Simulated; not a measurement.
Results of a calculation; reference values are marked as such.
Task: Spin polarisation of the 4p2 shell in the arsenic ion As+. Start: [Ar] 3d10 4s2 4p(up 1, down 1); electrons of 4p are moved from spin down to spin up, other shells keep equal spins. Level of theory: scalar-relativistic Kohn-Sham, SCAN, spin-polarised, spherical densities, finite nucleus; meta-GGA in the generalised Kohn-Sham scheme; Fermi nuclear charge, rms radius of each element as measured or else 0.836 A^(1/3) + 0.57 fm (a radial shooting solver on a logarithmic mesh with Libxc functionals). Estimate the energy gained and the exchange splitting at a moment of 1.5 Bohr magnetons.

Result: At moment 1.5 the spin-polarisation energy is -0.691 eV and the 4p exchange splitting 1.882 eV, that is 1.255 eV per Bohr magneton; E = -I m^2/4 would give I = 1.228 eV.

Of two timed runs behind this, the shorter took 0.19 s of wall time and the longer 0.31 s, on one thread (processor not recorded).
